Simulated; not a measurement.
The numbers below are computed, except where a source is named.
Charge is removed step by step from the 7p down level of neutral tennessine, starting from [Rn] 5f14 6d10 7s2 7p(up 3, down 2). Level of theory: scalar-relativistic Kohn-Sham, PBE, spin-polarised, spherical densities, point nucleus (a radial shooting solver on a logarithmic mesh with Libxc functionals).

\begin{tabular}{lrrr}
removed (e) & E - E(0) (eV) & eigenvalue (eV) & E minus straight line (eV) \\ \hline
0 & 0.000 & -5.846 & 0.000 \\
0.25 & 1.662 & -7.473 & -0.631 \\
0.5 & 3.738 & -9.150 & -0.849 \\
0.75 & 6.238 & -10.872 & -0.642 \\
1 & 9.173 & -12.635 & 0.000 \\
\end{tabular}

Removing the whole electron costs 9.173 eV by Delta-SCF, against 5.846 eV from minus the eigenvalue at the starting occupation. Slater's transition state (half an electron removed) gives 9.150 eV. Integrating minus the eigenvalue over the occupation (Janak's theorem) gives 9.180 eV. In this scalar-relativistic scheme the density is built from large components alone, so the theorem holds only approximately. The mean slope of the eigenvalue, de/dn, is 6.79 eV per electron.

Run times: 5 timed runs behind this needed 0.53 to 0.57 s of wall time each (median 0.55 s), on one thread (processor not recorded).
